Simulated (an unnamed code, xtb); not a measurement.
PBE against PBE0 for BH3(SMe2), multiplicity 1. Each level is taken at its own relaxed geometries (xtb for GFN2-xTB; the unnamed code for the rest; where no basis is named, def2-TZVP; DFT functionals carry a dispersion term only where D3 is named).

The structure compared is the lowest at PBE0 among those that both levels reach and that pass the checks made (modes over 15 cm⁻¹, clear bonding, no singlet with degenerate open orbitals and, where defined, T1 under 0.022 for singlets or 0.03 for open shells and <S²> within 0.1 of the pure value). Its geometry at PBE0:

```xyz
13

B      1.4209     0.3766     0.9064
H      2.0597    -0.5844     1.2695
H      1.7333     0.8185    -0.1777
H      1.2661     1.2078     1.7716
C     -0.1796    -1.4224    -0.7459
S     -0.3501    -0.3419     0.6703
C     -1.2584     1.0122    -0.0668
H      0.3273    -0.8889    -1.5507
H     -1.1582    -1.7815    -1.0644
H      0.4348    -2.2633    -0.4261
H     -0.6933     1.4126    -0.9092
H     -1.3553     1.7791     0.7010
H     -2.2474     0.6757    -0.3781
```
Charge 0, spin multiplicity 1.

```
quantity                               GFN2-xTB    PBE   PBE0  PBE − PBE0
-------------------------------------  --------  -----  -----  ----------
mean B–H bond (Å)                         1.187  1.216  1.210      +0.006
mean C–H bond (Å)                         1.085  1.097  1.090      +0.007
mean S–B bond (Å)                         1.972  1.929  1.926      +0.003
mean S–C bond (Å)                         1.819  1.808  1.789      +0.018
highest mode (cm⁻¹)                        3068   3090   3173         -83
harmonic zero-point energy (kcal/mol)     66.03  65.30  67.29       -1.99
```

The ab initio and DFT runs are restricted. Only some starts were tried; other isomers or loose complexes may lie lower. Modes are matched by rank, not by symmetry. 

PBE0 is itself an approximate functional, so these are differences between two approximations. Differences are taken before rounding.
Bonds are judged by distance (1.2 times the sum of covalent radii, 1.32 for bridging hydrogen, 1.5 where pieces are held stiffly; atoms across a flat four-ring of two O, N, S or halogen bridges, and doubly bridged s-block atoms, are not joined).
